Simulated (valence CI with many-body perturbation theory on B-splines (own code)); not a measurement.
**Isoelectronic trend, 65 electrons, Fr22+ to Og53+**

Method: relativistic CI+MBPT: five valence electrons over a frozen Dirac-Fock core [Kr] 4d10 4f14, a basis of 9 s, 9 p, 8 d, 6 f, 3 g, 1 h functions for each j, with the one-electron correlation potential Σ1, the two-electron term Σ2, the three-electron term Σ3, Breit, model QED; selected CI, second order for the rest (own B-spline code, finite nucleus). Basis and details of the method differ along the sequence, and some ions are missing.

Excitation energies in eV above the lowest level of each ion. Labels name the leading LS component, so a column can jump where levels mix; a blank means that no level of the computed list carries the label, and where several do, the lowest of them is shown. The ionisation energies from NIST are mostly theoretical or semi-empirical. By estimate, excited configurations hold to about 0.1 % in light ions and 0.5 % in heavy ones, terms of the ground configuration to 0.5 to 2 %, and small fine-structure intervals to 10 cm⁻¹ or more; near the neutral end and where shells cross, configurations can be misplaced by 0.1 to 0.6 eV.

```
  Ion     Lowest level  IE (eV)  IE, NIST (eV)  5s2.5p3 4S°_3/2  5s2.5p2.5d 2D_3/2  5s2.5p3 2D°_5/2  5s2.5p3 2P°_1/2  5s.5p4 4P_5/2  5s.5p4 2S_1/2  5s.5p4 2P_3/2
Fr22+  5s2.5p3 2P°_3/2   599.75       620 ± 30            42.11              87.33            45.04            48.76          94.93                              
Ac24+  5s2.5p3 2P°_3/2   682.83       710 ± 40            50.19              93.87            53.27            57.17          104.8          118.6          119.6
Pa26+  5s2.5p3 2P°_3/2   770.69       790 ± 40            59.39              100.4            62.60            66.70          125.0          132.5          133.5
Bk32+  5s2.5p3 2P°_3/2   1062.8      1080 ± 50            94.88              120.0            98.49            103.2          172.8          182.6          183.5
Es34+  5s2.5p3 2P°_3/2   1169.8      1180 ± 60            109.8              126.5            113.6            118.4          192.2          202.5          203.5
Md36+  5s2.5p3 2P°_3/2   1281.5      1290 ± 60            126.7              133.1            130.5            135.5          213.6          224.4          225.4
Lr38+  5s2.5p3 2P°_3/2     1398      1410 ± 70            145.5              139.7            149.5            154.7          237.1          248.4          249.3
Db40+  5s2.5p3 2P°_3/2   1519.3                           166.7              146.4            170.7            176.2          263.0          274.7          275.7
Bh42+  5s2.5p3 2P°_3/2   1645.5                           190.4              153.0            194.5            200.2          291.5          303.7          304.6
Mt44+  5s2.5p3 2P°_3/2   1776.5                           217.0              159.7            221.2            227.0          322.8          335.4          336.3
Rg46+  5s2.5p3 2P°_3/2   1912.3                           246.7              166.5            251.0            257.1          357.4                              
Fl49+  5s2.5p3 2P°_3/2   2125.3                           298.2              176.6            302.6            309.0                                             
Lv51+  5s2.5p3 2P°_3/2   2273.4                           337.8              183.4            342.2            348.9                                             
Og53+  5s2.5p3 2P°_3/2   2426.3                           382.3              190.3            386.7            393.5
```

Problem. Does the computed ground configuration or its J change in this range?

Solution. No, it stays 5s2.5p3 with J = 3/2; its leading component is 46 % 2P° at the start and 49 % 2P° at the end, where the leading jj configuration holds 100 %.

Shares of the ionisation energy in eV, for some of the ions:

```tsv
Ion	Σ1	Σ2	Σ3	Breit	QED
Fr22+	2.09	0.691	-0.148	-0.437	-0.0503
Pa26+	2.17	0.755	-0.166	-0.579	-0.0765
Es34+	2.30	0.920	-0.203	-0.939	-0.158
Lr38+	2.34	1.03	-0.221	-1.16	-0.218
Bh42+	2.37	1.15	-0.239	-1.41	-0.294
Rg46+	2.38	1.29	-0.257	-1.68	-0.390
Lv51+	2.38	1.50	-0.279	-2.05	-0.545
```

Time and hardware: 14 timed runs behind this needed 80 s to 4.2 min of wall time each (median 2.1 min), on one thread of various Arm Neoverse and Intel Xeon processors. The hosts were shared, so the times are rough.
